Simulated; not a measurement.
Numerical settings for the plutonium ion Pu14+, [Hg]. Method: Dirac Kohn-Sham, LDA (Slater exchange, Perdew-Wang correlation), spin-unpolarised, spherical densities, finite nucleus; Fermi nuclear charge, rms radius 5.8948 fm; computed with a radial shooting solver on a logarithmic mesh with Libxc functionals. The defaults (mesh step 0.008 in ln r, mesh end at 40 bohr or more with all orbitals vanishing there, Anderson mixing 0.5 over 9 steps, a residual threshold with the energy settled to 1e-9 hartree or 1e-11 of itself, here a cap of 68 iterations) give E = -29603.641 hartree and 6s1/2 at -254.73 eV in 15 iterations. Run on one thread of a shared host, so times are rough (Arm Neoverse N1): 0.21 s of CPU time, 0.21 s wall, 15 iterations on 2189 mesh points. Changes against that run (0 stands for a change within the tolerance of the run):

| setting | iterations | converged | E (mhartree) | e(6s1/2) (meV) | CPU (s) |
|---|---|---|---|---|---|
| mesh step in ln r 0.08 | 4 | no | diverged | - | 0.02 |
| mesh step in ln r 0.12 | 4 | no | diverged | - | 0.01 |
| mesh step in ln r 0.03 | 15 | yes | +0.0279 | +0.013 | 0.07 |
| residual threshold 1e-13 | 22 | yes | 0 | 0 | 0.25 |
| residual threshold 0.1 | 9 | yes | 0 | +2.88 | 0.15 |
| mixing 0.01 | 22 | yes | 0 | 0 | 0.27 |
| linear mixing, mixing 0.05 | 68 | no | +4.03 | -2.08e+03 | 0.82 |
| linear mixing, mixing 0.2 | 68 | no | 0 | -0.0116 | 0.67 |
| mixing history 3 | 15 | yes | 0 | 0 | 0.2 |
| iteration cap 2 | 2 | no | +5.13e+04 | -1.01e+05 | 0.04 |

No run marked as converged misses the energy by more than 1 mhartree. A mesh that ends early acts as a hard wall.
